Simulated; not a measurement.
C4H6BCl can be A, `C#CB(C)CCl`, or B, `C=C=C(C)BCl`.

Program: an electronic-structure code. Geometries: PBE0-D4/def2-TZVP. ΔE: electronic, gas phase. CCSD(T)/CBS adds triple-zeta CCSD(T) − MP2 to the extrapolated MP2 energy (def2 sets, frozen cores). DFT in def2-TZVPP. B3LYP here is the variant with VWN-RPA as its local correlation; programs differ in this. Each species was taken in one conformer, which may not be the lowest.

Question: Which isomer does CCSD(T)/CBS put lower? Give the gap. (Estimate.)

Answer: The calculation gave: B, by 18.4 kcal/mol.

Question: Give E(B) − E(A) in kcal/mol with ωB97M-V, PBE0-D4, B3LYP, r2SCAN-D4, B3LYP-D4, MP2/def2-TZVPP, PBE-D4. (Best estimate.)

Answer: The calculation gave: ωB97M-V -20.2, PBE0-D4 -22.8, B3LYP -21.9, r2SCAN-D4 -22.8, B3LYP-D4 -21.9, MP2/def2-TZVPP -17.8, PBE-D4 -23.3. None reverses the order clearly.

Largest T1 diagnostic: 0.012.

In def2-TZVPP, CCSD(T) changes the Hartree–Fock value by +0.8 kcal/mol (the triples alone add −0.3 kcal/mol) and MP2 changes it by +2.0 kcal/mol.

Wall times of runs on species here (12 atoms): PBE-D4/def2-TZVPP single point (2 runs), 3.2 to 3.4 s each; CCSD(T)/def2-TZVPP single point (2 runs), 4.9 min each. They ran on 4 threads of Arm Neoverse V1 or Arm Neoverse V2. The hosts were shared, so the times are rough. The program was a development build.
